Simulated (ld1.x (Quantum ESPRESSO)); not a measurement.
# Ne (Z = 10) PAW: all-electron and pseudo phase curves

```json
{
  "Element": "neon",
  "Generator": "ld1.x (Quantum ESPRESSO) 7.5",
  "Type": "PAW",
  "Functional": "PBE",
  "Relativity": "non-relativistic",
  "Frozen core": "[He]",
  "Valence charge": "8",
  "Reference configuration": "2s2 2p5.75 (charge +0.25)",
  "Partial waves": "2s (bound): rcut 0.50, rcutus 0.58 bohr; 2s channel at -0.25 Ry: rcut 0.50, rcutus 0.58 bohr; 2p (bound): rcut 1.06, rcutus 1.38 bohr; 2p channel at -0.85 Ry: rcut 1.06, rcutus 1.38 bohr; 3d channel at 0.05 Ry: rcut 1.22, rcutus 1.38 bohr; 3d channel at 1.6 Ry: rcut 1.22, rcutus 1.38 bohr",
  "Local potential": "all-electron potential smoothed inside 0.54 bohr (lloc = -1)",
  "Core correction": "Bessel-smoothed model core inside 0.65 bohr",
  "Augmentation charge": "PSQ, inside the norm-conserving radii"
}
```

The phase is arctan(r·u′/u) with u = r·R(r), unwrapped; energies in Ry, scanned from -5 to 5 Ry. A pole is an energy at which the radial function vanishes at the test radius. The pseudo phase is shifted by a multiple of π to meet the all-electron one at the reference energy, and phase errors are pseudo minus all-electron; the curves can meet again beyond the range given. Levels narrower than the energy grid can be missing from the lists of poles.

```
channel  radius (bohr)  reference energy (Ry)  poles, all-electron  poles, pseudo  unbroken range about the reference energy with phases within 0.05 rad  phase error 1 Ry above the reference energy (rad)
      s           1.50                  -2.99                -2.01          -2.01                                                        the whole range                                             -0.000
      p           1.50                  -1.30                -0.29          -0.29                                                        the whole range                                             +0.000
      d           1.50                   0.05                 none           none                                                              below 4.2                                             -0.000
```

The ghost test of this file was not conclusive. Its overlap operator is not positive definite in a basis up to 400 Ry (lowest eigenvalue d -0.93), so the file is unfit for use: the generalised eigenproblem breaks down once the basis is large enough, and its test numbers describe a broken file.

Phases in the s channel:

```
E (Ry)  all-electron  pseudo
 -5.00         1.086   1.086
 -4.48         0.953   0.953
 -3.96         0.626   0.626
 -3.44        -0.343  -0.343
 -2.92        -1.191  -1.191
 -2.40        -1.471  -1.471
 -1.88        -1.596  -1.596
 -1.36        -1.670  -1.670
 -0.84        -1.723  -1.723
 -0.32        -1.767  -1.767
  0.20        -1.807  -1.807
  0.72        -1.847  -1.847
  1.24        -1.891  -1.891
  1.76        -1.940  -1.940
  2.28        -1.998  -1.998
  2.80        -2.072  -2.072
  3.32        -2.171  -2.171
  3.84        -2.309  -2.309
  4.36        -2.509  -2.509
  4.88        -2.800  -2.800
```

The calculation behind this took 0.9 s of wall time on one thread (processor not recorded).
